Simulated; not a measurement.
By single points with PBE0-D3(BJ)/def2-SVP, the state of multiplicity 1 lies within 0.02 eV of this one, so their order isn't settled. The geometry has Oh symmetry (within 0.05 Å) and had no frequency check at the DFT level, so a distortion to lower symmetry isn't ruled out.

Species: C8MgO8 (charge 0, multiplicity 3).

Method: the program with PBE0-D3(BJ)/def2-SVP. No frequencies were computed at this level.

Input:
```yaml
crystal:
  periodic: [false, false, false]
  atoms:
    - { symbol: Mg, position_ang: [0.021, -0.0255, 0.003] }
    - { symbol: C, position_ang: [1.4094, 1.41, 1.4112] }
    - { symbol: O, position_ang: [2.053, 2.0704, 2.0629] }
    - { symbol: C, position_ang: [1.4483, 1.4168, -1.4192] }
    - { symbol: O, position_ang: [2.0704, 2.066, -2.0844] }
    - { symbol: C, position_ang: [1.4112, -1.4097, 1.4109] }
    - { symbol: O, position_ang: [2.0828, -2.0747, 2.0717] }
    - { symbol: C, position_ang: [1.4305, -1.409, -1.4207] }
    - { symbol: O, position_ang: [2.0714, -2.0673, -2.0545] }
    - { symbol: C, position_ang: [-1.4166, 1.4121, 1.4233] }
    - { symbol: O, position_ang: [-2.081, 2.0698, 2.0803] }
    - { symbol: C, position_ang: [-1.4081, 1.4154, -1.409] }
    - { symbol: O, position_ang: [-2.1004, 2.0829, -2.0835] }
    - { symbol: C, position_ang: [-1.4306, -1.4117, 1.4203] }
    - { symbol: O, position_ang: [-2.0766, -2.0834, 2.0718] }
    - { symbol: C, position_ang: [-1.4145, -1.4004, -1.4082] }
    - { symbol: O, position_ang: [-2.0702, -2.0616, -2.0759] }
basis:
  gaussian: { orbitals: def2-svp }
hamiltonian:
  xc: pbe0
  dispersion: d3bj
relax:
  max_steps: 150
magnetization:
  spin_polarized: true
  initial_magnetization: 2
```

Output:

```
Functional definition: PBE0
2573 factors; integrals over basis functions are off by at most 1.3e-4 eV
mean field evaluation 1: about -30050.0728 eV, gradient 5.5e1 eV
mean field evaluation 2: about -30005.9745 eV, gradient 1.3e2 eV
mean field evaluation 4: about -30060.4079 eV, gradient 3.2e0 eV
mean field evaluation 8: about -30060.6229 eV, gradient 3.7e-1 eV
mean field evaluation 16: about -30060.6239 eV, gradient 3.1e-3 eV
mean field evaluation 32: about -30060.6115 eV, gradient 5.3e-1 eV
mean field -30060.62387913 eV, -1104.7075517355 hartree, gradient 1.7e-5 eV, S^2 2.001930; 4 other end points of the search recorded, 0 dependent functions left out
reference -30060.62390703 eV, -1104.7075527608 hartree; 63, 61 occupied and 179, 181 virtual orbitals, 2573 factors
relax step   1: F+E_penalty+E_count = -30061.19178043 eV  Δ(F+E_penalty+E_count) = +0.000e0 eV  max|allowed force component| = 2.145e0 eV/Å  Δτ_max = 0.0000 Å  (72 SCF iters, accepted)
these checks for a lower state are left out or cut short: starts, cluster_reference, orbital_swaps, neighbouring_geometries, increment
2573 factors; integrals over basis functions are off by at most 1.1e-4 eV
mean field -30060.82075186 eV, -1104.7147866749 hartree, gradient 2.8e-5 eV, S^2 2.002380; 0 other end points of the search recorded, 0 dependent functions left out
reference -30060.82078022 eV, -1104.7147877170 hartree; 63, 61 occupied and 179, 181 virtual orbitals, 2573 factors
relax step   2: F+E_penalty+E_count = -30061.41983171 eV  Δ(F+E_penalty+E_count) = -2.281e-1 eV  max|allowed force component| = 2.696e-1 eV/Å  Δτ_max = 0.1610 Å  (44 SCF iters, accepted)
these checks for a lower state are left out or cut short: starts, cluster_reference, orbital_swaps, neighbouring_geometries, increment
2573 factors; integrals over basis functions are off by at most 1.2e-4 eV
mean field -30060.84228990 eV, -1104.7155781832 hartree, gradient 1.2e-5 eV, S^2 2.002289; 0 other end points of the search recorded, 0 dependent functions left out
reference -30060.84231817 eV, -1104.7155792219 hartree; 63, 61 occupied and 179, 181 virtual orbitals, 2573 factors
relax step   3: F+E_penalty+E_count = -30061.43620206 eV  Δ(F+E_penalty+E_count) = -1.637e-2 eV  max|allowed force component| = 1.685e-1 eV/Å  Δτ_max = 0.0870 Å  (45 SCF iters, accepted)
these checks for a lower state are left out or cut short: starts, cluster_reference, orbital_swaps, neighbouring_geometries, increment
2573 factors; integrals over basis functions are off by at most 1.1e-4 eV
mean field -30060.85223334 eV, -1104.7159435978 hartree, gradient 2.2e-5 eV, S^2 2.002256; 0 other end points of the search recorded, 0 dependent functions left out
reference -30060.85226155 eV, -1104.7159446346 hartree; 63, 61 occupied and 179, 181 virtual orbitals, 2573 factors
relax step   4: F+E_penalty+E_count = -30061.44418498 eV  Δ(F+E_penalty+E_count) = -7.983e-3 eV  max|allowed force component| = 7.216e-3 eV/Å  Δτ_max = 0.0330 Å  (43 SCF iters, accepted)
2573 factors; integrals over basis functions are off by at most 1.1e-4 eV
mean field evaluation 64: about -30059.7363 eV, gradient 1.4e1 eV
mean field -30060.85223334 eV, -1104.7159435978 hartree, gradient 2.2e-5 eV, S^2 2.002256; 5 other end points of the search recorded, 0 dependent functions left out
reference -30060.85226155 eV, -1104.7159446346 hartree; 63, 61 occupied and 179, 181 virtual orbitals, 2573 factors
Total energy: -30061.44421319 eV, -1104.7376984561 hartree
Atom 0 at     0.000600    -0.000295     0.000007 Å, force    -0.000622    -0.000414     0.000149 eV/Å
Atom 1 at     1.367901     1.374170     1.367545 Å, force    -0.002814    -0.003282    -0.000504 eV/Å
Atom 2 at     2.023871     2.035413     2.023900 Å, force     0.004724     0.003576     0.004240 eV/Å
Atom 3 at     1.375073     1.370042    -1.372020 Å, force    -0.007216    -0.003135     0.002950 eV/Å
Atom 4 at     2.033755     2.026783    -2.030076 Å, force     0.004914     0.004664    -0.004191 eV/Å
Atom 5 at     1.368406    -1.368187     1.370777 Å, force    -0.002906     0.001742    -0.002039 eV/Å
Atom 6 at     2.025031    -2.025168     2.030746 Å, force     0.004964    -0.004012     0.003704 eV/Å
Atom 7 at     1.373130    -1.369460    -1.371959 Å, force    -0.004487     0.001105     0.003251 eV/Å
Atom 8 at     2.031239    -2.026207    -2.030633 Å, force     0.003352    -0.003017    -0.002369 eV/Å
Atom 9 at    -1.372653     1.366472     1.375023 Å, force     0.003980    -0.002784    -0.006611 eV/Å
Atom 10 at    -2.031344     2.022022     2.034286 Å, force    -0.004173     0.004168     0.004713 eV/Å
Atom 11 at    -1.367213     1.370016    -1.366728 Å, force     0.001397    -0.001049     0.001612 eV/Å
Atom 12 at    -2.025427     2.028741    -2.023441 Å, force    -0.002945     0.003344    -0.003475 eV/Å
Atom 13 at    -1.373284    -1.373551     1.368868 Å, force     0.005485     0.003927    -0.003863 eV/Å
Atom 14 at    -2.032361    -2.032175     2.024665 Å, force    -0.003763    -0.004048     0.004065 eV/Å
Atom 15 at    -1.369114    -1.370903    -1.371320 Å, force     0.004450     0.004309     0.003395 eV/Å
Atom 16 at    -2.027612    -2.027613    -2.029641 Å, force    -0.004339    -0.005094    -0.005027 eV/Å
Dipole moment:     0.000576    -0.000771     0.000016 e Å
```

Cost: about 2.4 core-minutes (a rough figure).
